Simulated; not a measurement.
Computed with an electronic-structure code on PBE0-D4/def2-TZVP structures; ΔE is electronic, products minus reactants. CCSD(T)/CBS is the MP2 limit (def2-TZVPP, def2-QZVPP) plus CCSD(T) − MP2 in def2-TZVPP, frozen cores. This one scheme is used for every species. Functionals use def2-TZVPP. Each species was taken in one conformer, which may not be the lowest. Close contacts that the SMILES don't draw, and that count in the energies: H···Al 1.83 Å in `O=C[SiH]1[BH][AlH]1`.

Reaction (formal exchange of groups at the Si–C bond): `O=C[SiH]1[BH][AlH]1` + CH₄ → `C[SiH]1[BH][AlH]1` + `C=O`

```tsv
level	ΔE (kcal/mol)
LDA (SPW92)	15.4
PBE	14.4
```

(1) What does CCSD(T)/CBS give? (An estimate is asked.)

Largest T1 diagnostic among the species: 0.020, so the coupled-cluster value is less sure than usual.

Results:

(1) The calculation gave: +7.5 kcal/mol. The listed levels differ from it by 7.9, 6.9 kcal/mol.

From r2SCAN to r2SCAN0 (25 % exact exchange), in def2-TZVPP and without D4, ΔE moves by −4.2 kcal/mol. In def2-TZVPP, CCSD(T) changes the Hartree–Fock value by +5.8 kcal/mol (the triples alone add +2.5 kcal/mol) and MP2 changes it by +6.4 kcal/mol.

CCSD(T)/CBS has its own doubt, a few kJ/mol and more with outer-core shells, so smaller differences from it don't rank the levels.

Wall times of runs on species here (4 to 10 atoms): PBE0-D4/def2-TZVPP single point (4 runs), 0.25 to 4.9 s each; PBE0-D4/def2-TZVP vibrational analysis (4 runs), 1.7 s to 3 min each. They ran on 2 threads of Arm Neoverse V1 or Arm Neoverse V2 (where recorded). Some hosts were shared, and the program was a development build.
